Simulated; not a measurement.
Results of a calculation; reference values are marked as such.
All-electron atom: Bk in [Rn] 5f9 7s2.

Code: a radial shooting solver on a logarithmic mesh with Libxc functionals. Model: Dirac Kohn-Sham, LDA (Slater exchange, Perdew-Wang correlation), spin-unpolarised, spherical densities, finite nucleus; open shells fill j = l - 1/2 first; Fermi nuclear charge, rms radius 5.82 fm (estimated from 0.836 A^(1/3) + 0.57 fm).

Energy parts (eV):
| part | energy |
|---|---|
| total | -875756.95 |
| kinetic | 1103807.30 |
| electron-nucleus | -2290082.12 |
| Hartree | 324474.72 |
| exchange-correlation | -13956.85 |

Orbitals (lengths in bohr, moments of r in powers of bohr; r(max) is where P^2 peaks; r(90%) holds 90 % of the orbital's charge):
| orbital | occ. | eigenvalue (eV) | r(90%) | <1/r> | r(max) | small-component weight |
|---|---|---|---|---|---|---|
| 1s1/2 | 2 | -131603.6 | 0.0235 | 134.9 | 0.007368 | 1.44e-01 |
| 2s1/2 | 2 | -25087.37 | 0.0827 | 34.55 | 0.04474 | 3.43e-02 |
| 2p1/2 | 2 | -24275.48 | 0.0712 | 34.59 | 0.03138 | 3.46e-02 |
| 2p3/2 | 4 | -19284.58 | 0.0858 | 24.23 | 0.04099 | 2.86e-02 |
| 3s1/2 | 2 | -6437.821 | 0.201 | 12.49 | 0.1267 | 1.19e-02 |
| 3p1/2 | 2 | -6058.736 | 0.193 | 12.42 | 0.1167 | 1.19e-02 |
| 3p3/2 | 4 | -4893.015 | 0.220 | 9.673 | 0.1357 | 1.01e-02 |
| 3d3/2 | 4 | -4288.634 | 0.196 | 9.580 | 0.1038 | 9.98e-03 |
| 3d5/2 | 6 | -4059.355 | 0.203 | 9.057 | 0.1088 | 9.55e-03 |
| 4s1/2 | 2 | -1687.866 | 0.421 | 5.366 | 0.2811 | 4.40e-03 |
| 4p1/2 | 2 | -1512.667 | 0.422 | 5.263 | 0.2763 | 4.31e-03 |
| 4p3/2 | 4 | -1200.425 | 0.475 | 4.315 | 0.3125 | 3.62e-03 |
| 4d3/2 | 4 | -920.8996 | 0.479 | 4.143 | 0.2994 | 3.41e-03 |
| 4d5/2 | 6 | -864.5602 | 0.494 | 3.958 | 0.3095 | 3.25e-03 |
| 4f5/2 | 6 | -495.9875 | 0.492 | 3.712 | 0.2596 | 2.91e-03 |
| 4f7/2 | 8 | -480.6557 | 0.499 | 3.643 | 0.2640 | 2.84e-03 |
| 5s1/2 | 2 | -382.4805 | 0.849 | 2.425 | 0.5753 | 1.50e-03 |
| 5p1/2 | 2 | -311.2708 | 0.884 | 2.315 | 0.5882 | 1.40e-03 |
| 5p3/2 | 4 | -232.2440 | 0.999 | 1.954 | 0.6616 | 1.14e-03 |
| 5d3/2 | 4 | -127.5269 | 1.13 | 1.733 | 0.7052 | 9.34e-04 |
| 5d5/2 | 6 | -115.7791 | 1.17 | 1.659 | 0.7287 | 8.78e-04 |
| 5f5/2 | 6 | -4.2377 | 2.02 | 1.107 | 0.8914 | 4.25e-04 |
| 5f7/2 | 3 | -2.7931 | 2.14 | 1.065 | 0.9106 | 3.99e-04 |
| 6s1/2 | 2 | -54.0645 | 1.90 | 1.008 | 1.214 | 3.58e-04 |
| 6p1/2 | 2 | -33.2143 | 2.16 | 0.8897 | 1.319 | 2.84e-04 |
| 6p3/2 | 4 | -21.0838 | 2.59 | 0.7288 | 1.536 | 1.99e-04 |
| 7s1/2 | 2 | -4.1325 | 5.84 | 0.3175 | 3.307 | 3.59e-05 |

The highest occupied level is 5f7/2 at -2.793 eV. For comparison, the ionisation energy in NIST's Atomic Spectra Database is 6.198 eV (measured). In exact Kohn-Sham theory the highest level is minus the ionisation energy, but local and semilocal functionals leave it too shallow, through self-interaction and a potential that decays too fast; potentials with the right tail come closer.

Beside tabulated values, note that spin-unpolarised runs miss the spin-polarisation part of the exchange energy of open shells.

Run time: the run behind this took 5.3 s on one thread (processor not recorded).
